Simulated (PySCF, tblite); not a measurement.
Isomers of C4H7OSi (doublet state), one GFN2-xTB conformer each. Single-point energies are computed at B3LYP/pcH-1 (PySCF, gas phase, no added dispersion term), electronic only. GFN2-xTB treats the open shell by occupation alone, and not every SCF solution was tested for stability.

```tsv
SMILES	GFN2-xTB relative energy (kJ/mol)
C#C[Si@H](O)[CH]C	32.0
C#C[Si](O)CC	0.0
C#C[Si@H](O)C[CH2]	51.5
```

Conformers: `[CH:1]#[C:2][Si@H:3]([OH:4])[CH:5][CH3:6]` (doublet state) with C2–Si3–O4–H -59°, C2–Si3–C5–C6 143°; `[CH:1]#[C:2][Si:3]([OH:4])[CH2:5][CH3:6]` (doublet state) with C2–Si3–O4–H 52°, C2–Si3–C5–C6 55°; `[CH:1]#[C:2][Si@H:3]([OH:4])[CH2:5][CH2:6]` (doublet state) with C2–Si3–O4–H -71°, C2–Si3–C5–C6 68°, Si3–C5–C6–H 85° and -85°.

Task: What does B3LYP/pcH-1 give for the same structures?

Result: 
```tsv
SMILES	B3LYP/pcH-1 E (Eh)	B3LYP/pcH-1 (kJ/mol)	GFN2-xTB (kJ/mol)	point group
C#C[Si](O)CC	-521.33213	0.0	0.0	C1
C#C[Si@H](O)[CH]C	-521.32474	19.4	32.0	C1
C#C[Si@H](O)C[CH2]	-521.31882	34.9	51.5	C1
```

Both levels put the same isomer lowest; measured from each level's own lowest isomer, the values differ by up to 16.6 kJ/mol (C#C[Si@H](O)C[CH2]: 51.5 against 34.9). Neighbours under 21 kJ/mol apart (C#C[Si](O)CC and C#C[Si@H](O)[CH]C; C#C[Si@H](O)[CH]C and C#C[Si@H](O)C[CH2]) can change places with a better method, another conformer or zero-point energy.

Task: What happens when harmonic zero-point energies from GFN2-xTB frequencies are added?

Result: 
```csv
SMILES,ZPE (kJ/mol),electronic (kJ/mol),with ZPE (kJ/mol)
C#C[Si](O)CC,253.3,0.0,0.0
C#C[Si@H](O)[CH]C,240.3,19.4,6.5
C#C[Si@H](O)C[CH2],238.0,34.9,19.6
```

The zero-point energies span 15.3 kJ/mol. The order is unchanged.

Wall times with 13 atoms in the input: PySCF (3 runs), 44 to 50 s each. They ran on one thread of Arm Neoverse V1 or Arm Neoverse V2. The hosts were shared with other jobs, which can slow a run.
